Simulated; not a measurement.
Results at the PBE0-D4/def2-TZVP geometry: HOMO–LUMO gap (ωB97M-V/def2-TZVPP) 10.58 eV; LUMO energy (PBE/def2-TZVPP) -2.18 eV; size of the dipole moment (PBE/def2-TZVPP) 1.74 D.

Each molecule was computed in one conformer, which needn't be the lowest.

Problem. Which molecule gave them?
A. `N[SiH2]CBCl`
B. `C#CC(O)Cl`
C. `N[Si]1(F)C=CO1`
D. `BN(C)[SiH2]Cl`

Solution. A. The others give `BN(C)[SiH2]Cl`: 12.13, -1.35, 1.43; `C#CC(O)Cl`: 12.36, -1.40, 1.93; `N[Si]1(F)C=CO1`: 11.03, -1.30, 2.25.

Wall-clock times of runs on species here: PBE0-D4/def2-TZVP vibrational analysis (2 runs), 2.2 to 3.1 min each. They ran on 2 to 4 threads of Arm Neoverse V2 or Intel Xeon Platinum 8259CL. Shared hosts; development build.
